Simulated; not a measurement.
Values are calculated unless marked as measured or tabulated.
U72+, configuration [Ar] 3d1 4f1 (not the ground configuration).

Level of theory: scalar-relativistic Kohn-Sham, AM05, spin-polarised, spherical densities, finite nucleus; open shells are filled with parallel spins first (spin-orbit coupling, left out, can overturn this in heavy ions); Fermi nuclear charge, rms radius 5.8571 fm (a radial shooting solver on a logarithmic mesh with Libxc functionals).

Energy parts (eV):
part                       energy
total                  -592434.54
kinetic                 720787.03
electron-nucleus      -1366315.11
Hartree                  59482.59
exchange-correlation     -6389.05

Orbitals (lengths in bohr, moments of r in powers of bohr; r(90%) holds 90 % of the orbital's charge):
| orbital | occ. | eigenvalue (eV) | r(90%) |
|---|---|---|---|
| 1s up | 1 | -121883.9 | 0.0253 |
| 1s down | 1 | -121883.8 | 0.0253 |
| 2s up | 1 | -27555.17 | 0.0889 |
| 2s down | 1 | -27547.36 | 0.0889 |
| 2p up | 3 | -23927.28 | 0.0864 |
| 2p down | 3 | -23920.58 | 0.0864 |
| 3s up | 1 | -10671.25 | 0.205 |
| 3s down | 1 | -10657.07 | 0.205 |
| 3p up | 3 | -9633.217 | 0.211 |
| 3p down | 3 | -9618.968 | 0.211 |
| 3d up | 1 | -8883.259 | 0.194 |
| 3d down | 0 | -8867.659 | 0.194 |
| 4s up | 0 | -5542.557 | 0.377 |
| 4s down | 0 | -5527.173 | 0.378 |
| 4p up | 0 | -5131.120 | 0.392 |
| 4p down | 0 | -5116.294 | 0.392 |
| 4d up | 0 | -4824.127 | 0.385 |
| 4d down | 0 | -4808.844 | 0.385 |
| 4f up | 1 | -4627.178 | 0.342 |
| 4f down | 0 | -4611.303 | 0.342 |
| 5f up | 0 | -2936.289 | 0.596 |

The highest occupied level is 4f up at -4627.2 eV. The configuration is held as typed, so some empty levels lie below it. The spin density at the nucleus is -232.0 e/bohr^3 (1s -15.3, 2s -253.4, 3s 36.6).

The calculation behind this needed 0.18 s of wall time on one thread (processor not recorded).
